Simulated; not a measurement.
Input (PBE0/def2-TZVPD):

Input:
```yaml
crystal:
  periodic: [false, false, false]
  atoms:
    - {symbol: Hf, position_ang: [0.12228311, -0.00523979, -0.02792606]}
    - {symbol: F, position_ang: [-0.69893607, 1.39751621, -1.06527194]}
    - {symbol: F, position_ang: [-0.27932883, -1.35559791, 1.28868040]}
basis:
  gaussian:
    orbitals: def2-TZVPD
hamiltonian:
  xc: {name: PBE0}
magnetization: {spin_polarized: true, initial_magnetization: 2}
output: {forces: true}
```

Output:

```
Functional definition: PBE0
integrals: 0.04 GiB planned
833 factors; their error is unknown
mean field: 0.48 GiB planned
mean field evaluation 1: about -6734.8772 eV, gradient 3.8e1 eV
mean field evaluation 2: about -6715.0431 eV, gradient 9.0e1 eV
mean field evaluation 4: about -6739.4724 eV, gradient 1.5e0 eV
mean field evaluation 8: about -6739.4861 eV, gradient 4.2e-2 eV
mean field evaluation 16: about -6739.5094 eV, gradient 3.7e-4 eV
mean field evaluation 32: about -6739.5057 eV, gradient 1.4e-2 eV
mean field -6739.50938416 eV, -247.6724016643 hartree, gradient 5.8e-9 eV, S^2 2.002359; 1 other end points of the search recorded, 0 dependent functions left out
the calculation of the forces begins
reference -6739.50942342 eV, -247.6724031070 hartree; 16, 14 occupied and 107, 109 virtual orbitals, 833 factors
Total energy: -6739.50942342 eV, -247.6724031070 hartree
Atom 0 at     0.122283    -0.005240    -0.027926 Å, force    -0.144555     0.006194     0.033012 eV/Å
Atom 1 at    -0.698936     1.397516    -1.065272 Å, force     0.100655    -0.189287     0.142689 eV/Å
Atom 2 at    -0.279329    -1.355598     1.288680 Å, force     0.043900     0.183093    -0.175701 eV/Å
Dipole moment:     0.255103    -0.010931    -0.058258 e Å
```

This is an excited triplet: at this geometry the singlet lies 0.63 eV lower at RI-MP2/CBS(def2-TZVPPD,def2-QZVPPD)+[CCSD(T)-MP2]/def2-TZVPPD.
